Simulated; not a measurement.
Someone proposes this structure and relaxes it. [H6NSi2]− (intended: bonds 6 H–Si, 2 N–Si), every atom displaced at random, sigma 0.30 A.

```xyz
9

Si     1.2373    -0.8049    -0.0352
N     -0.0586    -0.6748    -0.3876
Si    -1.7179     0.0652    -0.0391
H      2.6191    -0.7345    -1.0610
H      2.0592     1.7595    -0.3122
H      2.0347    -1.2420     1.1913
H     -2.1162    -0.0609     1.3040
H     -2.0229     0.3779    -1.1837
H     -2.0348     1.3145     0.5236
```
Charge -1, spin multiplicity 1.

Where does a relaxation with PBE0/def2-TZVPD, restricted take it?

After 27 energy evaluations the energy has fallen by 207.5 kcal/mol and the intended bonds are there. Against the start: Newly counted as bonds: Si1–H4 (1.72 → 1.51 Å), Si1–H5 (2.71 → 1.52 Å). The end point (Cs, very nearly C2v): minimum.

Final geometry:
```xyz
9

Si     1.5303    -0.2595    -0.0905
N     -0.0464    -0.2426    -0.5514
Si    -1.5411     0.2036    -0.0360
H      2.4532    -0.8532    -1.1322
H      2.1859     1.0815     0.2015
H      1.8841    -1.0583     1.1543
H     -2.0679    -0.4554     1.2294
H     -2.6345    -0.0942    -1.0382
H     -1.7636     1.6781     0.2632
```

Bonds are judged by distance (1.2 times the sum of covalent radii, 1.32 for bridging hydrogen, 1.5 where pieces are held stiffly; atoms across a flat four-ring of two O, N, S or halogen bridges, and doubly bridged s-block atoms, are not joined).
